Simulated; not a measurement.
Someone proposes this structure and relaxes it. AlGaF4, start arrangement: two intended bridges, folded.

```xyz
6

Al    -0.1837    -0.2408    -1.2167
Ga    -0.1837    -0.2408     1.2133
F     -0.1837    -0.2408    -2.9967
F     -0.1837    -0.2408     3.0033
F      1.3060    -0.2408    -0.0017
F     -0.5711     1.2042    -0.0017
```
Charge 0, spin multiplicity 1.

Problem. Does this structure survive relaxation with PBE-D3(BJ)/def2-TZVP, restricted as run, and what comes out?

Solution. After 17 energy evaluations the energy has fallen by 53.8 kcal/mol and the atoms rearrange to a network that is three-dimensional, 5 bonds (1 Al with 4 neighbours, 4 F with 1 neighbour, 1 Ga with 2 neighbours). Against the start: No longer counted as bonds: Ga2–F5 (1.92 → 3.32 Å), Ga2–F6 (1.93 → 3.32 Å). The end point (C3v): minimum.

Final geometry:
```xyz
6

Al     0.2317     0.3017    -1.0356
Ga    -0.3362    -0.4378     1.4994
F     -0.6743    -0.8780    -1.7794
F     -0.7068    -0.9204     3.1585
F      1.8780     0.0956    -0.9215
F     -0.3923     1.8391    -0.9216
```

Bonds are judged by distance (1.2 times the sum of covalent radii, 1.32 for bridging hydrogen, 1.5 where pieces are held stiffly; atoms across a flat four-ring of two O, N, S or halogen bridges, and doubly bridged s-block atoms, are not joined).
